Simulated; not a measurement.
Harmonic frequencies (cm⁻¹) at PBE0-D4/def2-TZVP from the program: 12, 33, 41, 51, 119, 166, 231, 400, 413, 435, 457, 519, 547, 605, 624, 635, 642, 726, 773, 784, 806, 903, 948, 1034, 1061, 1201, 1213, 1245, 1257, 1287, 1344, 2297, 2336.

Each molecule was computed in one conformer, which needn't be the lowest.

Task: Which molecule is it?
A. `FC(F)(F)O[SiH2]OC(F)(F)F`
B. `CO[SiH](C)F`
C. `O[Si](O)(F)O[SiH3]`
D. `C=C[SiH2]O[SiH3]`

Result: A.

Wall times of runs on species here: PBE0-D4/def2-TZVP vibrational analysis (4 runs), 1.7 to 3.6 min each. They ran on 4 threads of AMD EPYC 7R13 or Arm Neoverse V1 (where recorded), plus one NVIDIA H100 GPU for one of the runs. Some shared hosts and GPUs; development build.
